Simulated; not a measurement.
The numbers below are computed, except where a source is named.
Species: Pu23+. Configuration: [Xe] 4f14 5d3 (the NIST ground configuration).

Code: a radial shooting solver on a logarithmic mesh with Libxc functionals. Model: scalar-relativistic Kohn-Sham, SCAN, spin-polarised, spherical densities, finite nucleus; open shells are filled with parallel spins first (spin-orbit coupling, left out, can overturn this in heavy ions); meta-GGA in the generalised Kohn-Sham scheme; Fermi nuclear charge, rms radius 5.8948 fm.

Energy parts (eV):
| part | energy |
|---|---|
| total | -798898.47 |
| kinetic | 947799.10 |
| electron-nucleus | -1990057.91 |
| Hartree | 256165.19 |
| exchange-correlation | -12804.86 |

Orbitals (lengths in bohr, moments of r in powers of bohr):
| orbital | occ. | eigenvalue (eV) | <r^4> |
|---|---|---|---|
| 1s up | 1 | -122863.2 | 1.748e-07 |
| 1s down | 1 | -122863.1 | 1.748e-07 |
| 2s up | 1 | -23652.11 | 0.00002364 |
| 2s down | 1 | -23651.46 | 0.00002364 |
| 2p up | 3 | -19606.07 | 0.00002199 |
| 2p down | 3 | -19605.40 | 0.00002199 |
| 3s up | 1 | -6436.165 | 0.0008295 |
| 3s down | 1 | -6435.862 | 0.0008293 |
| 3p up | 3 | -5313.849 | 0.001006 |
| 3p down | 3 | -5313.458 | 0.001005 |
| 3d up | 5 | -4368.383 | 0.0007797 |
| 3d down | 5 | -4367.716 | 0.0007795 |
| 4s up | 1 | -2062.789 | 0.01633 |
| 4s down | 1 | -2061.690 | 0.01632 |
| 4p up | 3 | -1693.346 | 0.02270 |
| 4p down | 3 | -1692.327 | 0.02263 |
| 4d up | 5 | -1331.043 | 0.02795 |
| 4d down | 5 | -1329.777 | 0.02780 |
| 4f up | 7 | -953.6162 | 0.02945 |
| 4f down | 7 | -952.2447 | 0.02914 |
| 5s up | 1 | -847.1730 | 0.2435 |
| 5s down | 1 | -841.1790 | 0.2419 |
| 5p up | 3 | -722.3979 | 0.3538 |
| 5p down | 3 | -715.9091 | 0.3516 |
| 5d up | 3 | -588.2130 | 0.5225 |

The highest occupied level is 5d up at -588.21 eV. The spin density at the nucleus is -50.09 e/bohr^3 (1s -4.25, 2s -6.19, 3s -0.08, 4s 35.36, 5s -74.93). The electron density at the nucleus is 8.021e+06 e/bohr^3 (large components only). The density falls to 0.001 e/bohr^3 at r = 1.64 bohr. Summed over all electrons, <r^2> = 10.30 bohr^2, which gives a Langevin (diamagnetic) susceptibility term of -8.16 x 10^-6 cm^3/mol. Spin moment in Bohr magnetons: 3.

Empty levels of this run are not shown, since the potential may be unsettled where no density lies.

Run time: the run behind this needed 0.27 s of wall time on one thread (processor not recorded).
